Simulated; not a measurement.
Reaction (ligand exchange at the Al–I bond): `[CH3][AlH][I]` + `C#CO` → `C#C[O][AlH][CH3]` + HI

Program: an electronic-structure code. Geometries: PBE0-D4/def2-TZVP. ΔE: electronic, gas phase. CCSD(T)/CBS is the MP2 limit (def2-TZVPP, def2-QZVPP) plus CCSD(T) − MP2 in def2-TZVPP, frozen cores. This one scheme is used for every species. DFT in def2-TZVPP. def2 core potentials past Kr. For I outer-core shells are correlated without core-valence functions, which leaves a few kJ/mol of doubt a bond. Each species was taken in one conformer, which may not be the lowest.

```json
{"level": "PBE", "ΔE (kJ/mol)": "3.7"}
{"level": "RPA@PBE/def2-TZVPP", "ΔE (kJ/mol)": "-7.6"}
```

What does CCSD(T)/CBS give? (An estimate is asked.)

The program gave: +2.5 kJ/mol. The listed levels differ from it by 1.2, -10.1 kJ/mol.

Largest T1 diagnostic among the species: 0.013.

From BLYP to BHLYP (50 % exact exchange), in def2-TZVPP and without D4, ΔE moves by +6.4 kJ/mol. At CCSD(T), def2-SVP lies −6.3 kJ/mol from the extrapolated value and def2-TZVPP −5.6 kJ/mol.

CCSD(T)/CBS has its own doubt, a few kJ/mol and more with outer-core shells, so smaller differences from it don't rank the levels.

Wall-clock times of runs on species here (2 to 10 atoms): PBE0-D4/def2-TZVPP single point (4 runs), 0.35 to 4.3 s each; PBE0-D4/def2-TZVP vibrational analysis (4 runs), 3.6 s to 3.7 min each. They ran on 2 to 4 threads of Arm Neoverse V1 or Arm Neoverse V2 (where recorded). Some hosts were shared, so the times are rough. The program was a development build.
